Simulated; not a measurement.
All-electron atom: Sg4+ in [Rn] 5f14 6d2. All-electron calculation, scalar-relativistic Kohn-Sham, PBE, spin-polarised, spherical densities, finite nucleus; open shells are filled with parallel spins first (spin-orbit coupling, left out, can overturn this in heavy ions); Fermi nuclear charge, rms radius 5.97 fm (estimated from 0.836 A^(1/3) + 0.57 fm). Program: a radial shooting solver on a logarithmic mesh with Libxc functionals.

Unscreened Slater integrals over Kohn-Sham orbitals (hartree). They are taken over the spin-up orbitals. Empty in this configuration: 7s.

F0(6d,6d): 0.47933
F2(6d,6d): 0.26044
F4(6d,6d): 0.17578
F0(6d,5f): 0.59067
F2(6d,5f): 0.18328
F4(6d,5f): 0.093414
G1(6d,5f): 0.075711
G3(6d,5f): 0.063839
G5(6d,5f): 0.050244
F0(6d,6p): 0.54561
F2(6d,6p): 0.27051
G1(6d,6p): 0.30241
G3(6d,6p): 0.19123
F0(6d,6s): 0.57340
G2(6d,6s): 0.14318
F0(6d,7s): 0.40842
G2(6d,7s): 0.14771
F0(5f,5f): 1.0541
F2(5f,5f): 0.53102
F4(5f,5f): 0.35067
F6(5f,5f): 0.25915
F0(5f,6p): 0.77461
F2(5f,6p): 0.32188
G2(5f,6p): 0.17683
G4(5f,6p): 0.13615
F0(5f,6s): 0.90955
G3(5f,6s): 0.25788
F0(5f,7s): 0.46641
G3(5f,7s): 0.026664
F0(6p,6p): 0.66734
F2(6p,6p): 0.36712
F0(6p,6s): 0.73217
G1(6p,6s): 0.43939
F0(6p,7s): 0.44052
G1(6p,7s): 0.056565
F0(6s,6s): 0.83266
F0(6s,7s): 0.45481
G0(6s,7s): 0.022528
F0(7s,7s): 0.37009

Derived for the open shells (J is the average intra-shell exchange parameter used in DFT+U). 6d: Racah B = F2/49 - 5 F4/441 = 0.003322 hartree, C = 35 F4/441 = 0.01395 hartree, C/B = 4.20, F4/F2 = 0.675, J = (F2 + F4)/14 = 0.03116 hartree.

The calculation behind this needed 0.41 s on one thread (processor not recorded).
